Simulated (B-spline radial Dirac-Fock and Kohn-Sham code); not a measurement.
Core-hole lifetimes of Bh²⁺

System: Bh²⁺, configuration [Rn] 5f14 6d4 7s1 (predicted ground configuration).

The computed values come from a B-spline atomic structure program: independent-particle radiative and Coulomb Auger rates from relativistic LDA hole-state orbitals, with Dirac-Fock energies.

Partial widths are in eV. Coster-Kronig decay leaves a hole in the same principal shell; its rates are the weakest part of the model, often 1.5 to 2.5 times too large and more for N holes. Holes without an open Auger channel, or with an unreliable SCF state, are not listed.

```
 hole  radiative  Auger  Coster-Kronig  total  fluorescence yield  lifetime (fs)
   1s        165   2.90              0    168               0.983        0.00393
   2s       5.52   2.49           12.5   20.5               0.270         0.0322
2p1/2       9.00   3.19           2.47   14.7               0.614         0.0449
2p3/2       7.22   5.51              0   12.7               0.567         0.0517
   3s      0.315   2.04           19.2   21.6              0.0146         0.0305
3p1/2      0.309   2.11           15.0   17.4              0.0178         0.0378
3p3/2      0.348   3.43           10.2   14.0              0.0248         0.0470
3d3/2      0.496   4.76          0.627   5.88              0.0843          0.112
3d5/2      0.447   5.17              0   5.61              0.0796          0.117
   4s     0.0255  0.783           13.6   14.4             0.00177         0.0456
4p1/2     0.0288  0.831           14.3   15.2             0.00190         0.0434
4p3/2     0.0180   1.00           9.97   11.0             0.00164         0.0599
4d3/2     0.0134   1.19           5.07   6.27             0.00213          0.105
4d5/2     0.0106   1.35           5.56   6.92             0.00153         0.0952
4f5/2   0.000483   1.26              0   1.26            0.000383          0.521
4f7/2   0.000416   1.32              0   1.32                   ?              ?
```

**Question.** What are the fluorescence yield and the lifetime of the 4f7/2 hole?

**Answer.** The yield is the radiative width over the total, 0.000315, and the lifetime is ħ/Γ = 0.498 fs.
